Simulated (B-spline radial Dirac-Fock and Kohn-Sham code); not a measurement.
Widths and yields of inner-shell holes in No³⁺

System: No³⁺ in the configuration [Rn] 5f13.

Method: a relativistic independent-particle model: LDA orbitals of the hole state, radiative multipoles to third order, Auger rates from the Coulomb interaction with a continuum orbital, Dirac-Fock energies. Computed with a radial finite-basis atomic code.

Partial widths are in eV. Coster-Kronig decay leaves a hole in the same principal shell; its rates are the weakest part of the model, often 1.5 to 2.5 times too large and more for N holes. Holes without an open Auger channel, or with an unreliable SCF state, are not listed.

| hole | radiative | Auger | Coster-Kronig | total | fluorescence yield | lifetime (fs) |
| --- | --- | --- | --- | --- | --- | --- |
| K | 137 | 2.53 | 0 | 139 | 0.982 | 0.00472 |
| L1 | 4.22 | 2.40 | 11.2 | 17.8 | 0.237 | 0.0369 |
| L2 | 7.09 | 3.16 | 2.62 | 12.9 | 0.551 | 0.0511 |
| L3 | 5.78 | 5.17 | 0 | 11.0 | 0.528 | 0.0601 |
| M1 | 0.224 | 1.91 | 18.2 | 20.3 | 0.0110 | 0.0324 |
| M2 | 0.230 | 2.00 | 14.7 | 17.0 | 0.0136 | 0.0388 |
| M3 | 0.260 | 3.06 | 9.22 | 12.5 | 0.0207 | 0.0525 |
| M4 | 0.365 | 4.26 | 0.511 | 5.13 | 0.0712 | 0.128 |
| M5 | 0.332 | 4.61 | 0 | 4.94 | 0.0672 | 0.133 |
| N1 | 0.0161 | 0.653 | 12.4 | 13.1 | ? | ? |
| N2 | 0.0189 | 0.699 | 11.8 | 12.5 | 0.00151 | 0.0525 |
| N3 | 0.0124 | 0.819 | 8.94 | 9.77 | 0.00126 | 0.0673 |
| N4 | 0.00895 | 0.969 | 5.44 | 6.42 | 0.00139 | 0.102 |
| N5 | 0.00698 | 1.11 | 4.98 | 6.09 | 0.00115 | 0.108 |

Q: What are the fluorescence yield and the lifetime of the N1 hole?

A: The yield is the radiative width over the total, 0.00123, and the lifetime is ħ/Γ = 0.0504 fs.
